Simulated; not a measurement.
Problem. The table gives one normalised radial function P(r) = r R(r) of Po2+ in [Hg] 6p2 (r in bohr). Method: scalar-relativistic Kohn-Sham, SCAN, spin-polarised, spherical densities, finite nucleus; open shells are filled with parallel spins first (spin-orbit coupling, left out, can overturn this in heavy ions); meta-GGA in the generalised Kohn-Sham scheme; Fermi nuclear charge, rms radius 5.5628 fm; computed with a radial shooting solver on a logarithmic mesh with Libxc functionals.

r,P
0.003119,0.0072
0.004228,0.0116
0.005684,0.0184
0.007703,0.0289
0.01036,0.0435
0.01404,0.0637
0.01902,0.0874
0.02558,0.1084
0.03466,0.1154
0.0466,0.0908
0.06316,0.0194
0.0856,-0.0854
0.1151,-0.1585
0.156,-0.1146
0.2114,0.0659
0.2842,0.2228
0.3852,0.1491
0.5178,-0.1451
0.7018,-0.3611
0.9512,-0.2036
1.279,0.2394
1.733,0.6422
2.349,0.7363
3.158,0.5198
4.28,0.2239
5.754,0.0559
7.798,0.0066

Which n and l does it have? It may be an empty orbital.

Solution. n = 6, l = 1: the number of nodes gives n - l - 1 = 4, the rise at small r (about r^(l+1), flatter next to the nucleus through relativity) gives l, and the extent must fit the shell. The curve is that of 6p up; the table hardly tells the two spins apart. 6p up: eigenvalue -22.283 eV, 4 radial nodes at r = 0.0671, 0.192, 0.454, 1.10 bohr, <r> = 2.45 bohr, 90 % of the charge inside 3.54 bohr.

The run behind this took 0.54 s of wall time on one thread (processor not recorded).
